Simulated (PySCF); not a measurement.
The PySCF input:
```python
from pyscf import gto, scf, dft

mol = gto.Mole()
mol.atom = '''
    N    -1.56922641   -0.01925177    0.03959738
    C    -0.45723528   -0.47391757   -0.03385497
    S     1.08690340    0.14823694    0.01254946
    H    -1.78189881    0.94127580    0.02960973
    H    -2.34112682   -0.63650578    0.08117628
'''
mol.basis = '6-31g'
mol.spin = 1
mol.verbose = 4
mol.build()

mf = dft.UKS(mol)
mf.xc = 'tpss'
mf.kernel()
g = mf.nuc_grad_method()
grad = g.kernel()
```

Task: Give the number of basis functions at the level TPSS/6-31G, gradient (PySCF).

Result: 35

Task: Estimate the total energy that TPSS/6-31G, gradient returns for this input.

Result: -492.1443 Eh

Task: Give the dipole moment at the level TPSS/6-31G, gradient.

Result: 4.94 D

Task: Predict the <S^2> from TPSS/6-31G, gradient.

Result: 0.753

Task: What is the computed Mulliken (on the basis functions themselves) charges in atom order (TPSS/6-31G, gradient)?

Result: N1 -0.60, C2 -0.07, S3 -0.02, H4 0.34, H5 0.36

Task: Predict the nuclear repulsion energy from TPSS/6-31G, gradient.

Result: 87.6282 Eh

These values belong to the state on which the SCF converged, which isn't shown to be the lowest.
